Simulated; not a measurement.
An input meant for Ru₃H₃⁺ (charge 1, singlet).

```yaml
crystal:
  periodic: [false, false, false]
  atoms:
    - {symbol: Ru, position_ang: [-1.529822, -0.579949, -0.309975]}
    - {symbol: Ru, position_ang: [0.650012, -0.900098, -0.625623]}
    - {symbol: Ru, position_ang: [-0.343783, 1.016864, 0.688030]}
    - {symbol: Xx, position_ang: [-0.414444, 0.076220, 1.919517]}
    - {symbol: H, position_ang: [0.416582, -0.074534, -1.918095]}
    - {symbol: H, position_ang: [1.221465, 0.461496, 0.246157]}
basis:
  gaussian: {orbitals: def2-mTZVPP}
total_charge: 1
hamiltonian: {xc: {name: wB97}}
scf: {omitted_lower_state_checks: [starts]}
output: {forces: true}
```

```sh
$ dft run in.yaml --threads 4 --pin off --events-out ev --progress --plain --max-ram 3916MiB
```

It prints (some lines left out):

```
Error: YAML parse error: error: line 7 column 16: `Xx` is not an element symbol (H … Og, case-exact)
 --> <input>:7:16
  |
5 |     - {symbol: Ru, position_ang: [0.650012, -0.900098, -0.625623]}
6 |     - {symbol: Ru, position_ang: [-0.343783, 1.016864, 0.688030]}
7 |     - {symbol: Xx, position_ang: [-0.414444, 0.076220, 1.919517]}
  |                ^ `Xx` is not an element symbol (H … Og, case-exact)
8 |     - {symbol: H, position_ang: [0.416582, -0.074534, -1.918095]}
9 |     - {symbol: H, position_ang: [1.221465, 0.461496, 0.246157]}
  |
```

In this input an element symbol is wrong. The program refused the input.

Run time: the run behind this (6 atoms in its input) lasted 0.05 s of wall time on 4 threads of Arm Neoverse V1. The host was shared, and the program was a development build.
